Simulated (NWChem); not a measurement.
|  | SMILES | formula | geometry optimised at |
|---|---|---|---|
| A | [SeH][Mg][I] | MgHSeI | PBE-D3(BJ)/def2-SVP |
| B | [NH2][Al]([Cl])[Br] | AlNH2BrCl | B3LYP/6-31G* (spherical d) |
| C | [CH3][Mg][F] | CH3FMg | PBE0/def2-SVP |
| D | B(Cl)I | BHICl | PBE-D3(BJ)/def2-SVP |

Q: Rank by dipole moment, lowest first, as NWChem gives it at B97-D/def2-SVP; def2 core potentials past Kr. Flexible species stand in one conformer each, which need not be the lowest.

A: D (0.23 D), A (0.72 D), C (1.98 D), B (2.56 D)
